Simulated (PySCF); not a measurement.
Run record for `BrC1=CC=CC=P1`: PBE0/6-31G, grid level 3, start guess atom, full TDDFT, 6 singlets.

Method: TDDFT PBE0/6-31G, vertical, gas phase, core orbitals frozen in the response (PySCF 2.14.0, density-fitted response routines). Geometry: GFN2-xTB. The command runs a driver script over a list of jobs; the input below is this job's line of settings and its coordinates in Å.

Command:
```bash
OMP_NUM_THREADS=1 python probes_run.py task.json out
```

Input:
```
{"job": {"kind": "uv", "xc": "PBE0", "basis": "6-31G", "nstates": 6, "ntriplets": 2, "tda": false, "grid": 3, "scf": {"guess": "atom"}}, "charge": 0, "multiplicity": 1}
Br     3.033617    -1.570557    -0.064014
C      1.262189    -0.830025    -0.033697
C      1.139973     0.543031     0.004463
C     -0.092162     1.175319     0.029422
C     -1.291923     0.480209     0.019630
C     -1.372083    -0.895490    -0.017446
P     -0.033066    -1.995805    -0.057416
H      2.038379     1.145386     0.015162
H     -0.113001     2.254590     0.058355
H     -2.212628     1.048070     0.042000
H     -2.353869    -1.352058    -0.022422
```

**Question.** What does the run print?

**Answer.** 
```
final grid: 149432 points
cycle   1  E = -3107.1140324962  dE =  2.161e+00  |g| = 8.109e-01  |ddm| = 4.196e+00
cycle   2  E = -3106.9166795859  dE =  1.974e-01  |g| = 1.087e+00  |ddm| = 2.280e+00
cycle   3  E = -3107.2952584399  dE = -3.786e-01  |g| = 1.595e-01  |ddm| = 1.924e+00
cycle   4  E = -3107.3038203615  dE = -8.562e-03  |g| = 7.240e-02  |ddm| = 3.986e-01
cycle   5  E = -3107.3051913584  dE = -1.371e-03  |g| = 3.231e-02  |ddm| = 1.461e-01
cycle   6  E = -3107.3054800047  dE = -2.886e-04  |g| = 6.672e-03  |ddm| = 4.784e-02
cycle   7  E = -3107.3054927434  dE = -1.274e-05  |g| = 3.145e-03  |ddm| = 1.413e-02
cycle   8  E = -3107.3054956823  dE = -2.939e-06  |g| = 6.166e-04  |ddm| = 4.674e-03
cycle   9  E = -3107.3054958125  dE = -1.302e-07  |g| = 1.789e-04  |ddm| = 1.135e-03
cycle  10  E = -3107.3054958267  dE = -1.420e-08  |g| = 5.026e-05  |ddm| = 3.503e-04
cycle  11  E = -3107.3054958279  dE = -1.196e-09  |g| = 3.234e-05  |ddm| = 1.462e-04
cycle  12  E = -3107.3054958282  dE = -2.706e-10  |g| = 7.972e-06  |ddm| = 4.770e-05
converged SCF energy = -3107.3054958282

Static polarisability (au): isotropic 81.759, principal 35.664 90.245 119.368

Singlet excitations
state   eV       nm        f      main configurations
  1   4.6625    265.9   0.03516   H->L 0.62, H-1->L 0.22, H->L+1 0.11
  2   5.1298    241.7   0.02852   H-2->L 0.97
  3   5.2515    236.1   0.07986   H->L+1 0.38, H->L 0.31, H-1->L 0.27
  4   5.4177    228.9   0.00039   H-3->L 0.95
  5   5.6417    219.8   0.00030   H->L+2 0.96
  6   5.8737    211.1   0.00000   H-2->L+1 0.98

Triplet excitations (Tamm-Dancoff, eV): 3.2074 4.1405
```

H and L stand for HOMO and LUMO; the number after each pair is its weight.

**Question.** Give the mean polarisability as a volume in Å³, and the ratio of the largest to the smallest principal value.

**Answer.** 81.759 au × 0.148185 = 12.12 Å³; 119.368/35.664 = 3.35.

**Question.** Give S1 in cm⁻¹ and kJ/mol.

**Answer.** 4.6625 eV × 8065.54 = 37606 cm⁻¹; × 96.485 = 449.9 kJ/mol.

In short: SCF converged in 12 cycles with 93 basis and 890 fitting functions; HOMO -7.08 eV, LUMO -1.63 eV; lowest singlet 4.66 eV; lowest triplet 3.21 eV (Tamm–Dancoff); mean polarisability 81.8 au.

 Relativistic effects, spin–orbit coupling among them, are left out although an element past zinc is present.

**Question.** How long does this job take on one thread, Arm Neoverse V1 (aarch64), shared host with 64 logical CPUs at a one-minute load of 28? And the peak memory of the process?

**Answer.** About 13 s, with 0.64 GiB resident at the peak, the Python interpreter and its libraries included.
